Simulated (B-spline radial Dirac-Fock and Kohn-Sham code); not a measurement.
## Dipole and non-dipole photoemission parameters of Pa⁴⁺ 6p3/2

System: the Pa⁴⁺ ion, configuration 1s2 2s2 2p6 3s2 3p6 3d10 4s2 4p6 4d10 4f14 5s2 5p6 5d10 5f1 6s2 6p6; threshold 59.42 eV (orbital energy of the model). These are calculated numbers from a B-spline atomic structure program; the model is Dirac-Hartree-Slater photoionisation with a Latter tail; cross sections with all multipoles, angular parameters from the dipole term and its interference with E2.

Input of the calculation (task.json; shells as n, l, electrons):

```json
{"items": [{
  "Z": 91,
  "q": 4,
  "cfg": [[1, 0, 2], [2, 0, 2], [2, 1, 6], [3, 0, 2], [3, 1, 6], [3, 2, 10], [4, 0, 2], [4, 1, 6], [4, 2, 10], [4, 3, 14], [5, 0, 2], [5, 1, 6], [5, 2, 10], [5, 3, 1], [6, 0, 2], [6, 1, 6]],
  "A": 231,
  "rrms": 5.6995,
  "do": "xps",
  "hv": [60, 93.0, 94.4, 109.0, 110.0, 144.0, 150, 198.0, 302.0, 400, 432.0, 454.0, 758.0, 908.0, 997.0, 1000, 1220.0, 1230.0, 1570.0, 1620.0, 1780.0, 2000, 2010.0, 2530.0, 2984.4, 2990.0, 4000, 4650.0, 6000, 7350.0]
}]}
```

Launch: `python xray2_run.py task.json out`

```
hν (eV)  σ (kb)       β       γ       δ
     93     328   0.320   0.278  -0.026
   94.4     317   0.285   0.272  -0.026
    109     235  -0.010   0.201  -0.018
    110     231  -0.026   0.196  -0.017
    144       ?       ?       ?       ?
    150     135  -0.309   0.017   0.010
    198    89.9  -0.228  -0.064   0.031
    302    52.0   0.142  -0.018   0.044
    400    36.9   0.435   0.077   0.042
    432    33.4   0.511   0.108   0.040
    454    31.3   0.559   0.128   0.039
    758    15.6   0.995   0.296   0.020
    908    12.1   1.121   0.323   0.012
    997    10.5   1.180   0.328   0.009
   1000    10.5   1.181   0.328   0.009
   1220    7.74   1.295   0.316   0.002
   1230    7.64   1.300   0.315   0.002
   1570    5.19   1.418   0.262  -0.004
   1620    4.93   1.431   0.253  -0.004
   1780    4.23   1.470   0.223  -0.005
   2000    3.49   1.515   0.180  -0.006
   2010    3.46   1.517   0.179  -0.006
   2530    2.34   1.593   0.090  -0.005
 2984.4    1.75   1.639   0.030  -0.003
   2990    1.74   1.639   0.030  -0.003
   4000    1.02   1.703  -0.042   0.002
   4650   0.765   1.728  -0.051   0.006
   6000   0.460   1.759  -0.008   0.012
   7350   0.302   1.774   0.089   0.017
```

Problem. Give the values at 144 eV.

Solution. σ = 144 kb, β = -0.300, γ = 0.037, δ = 0.006.
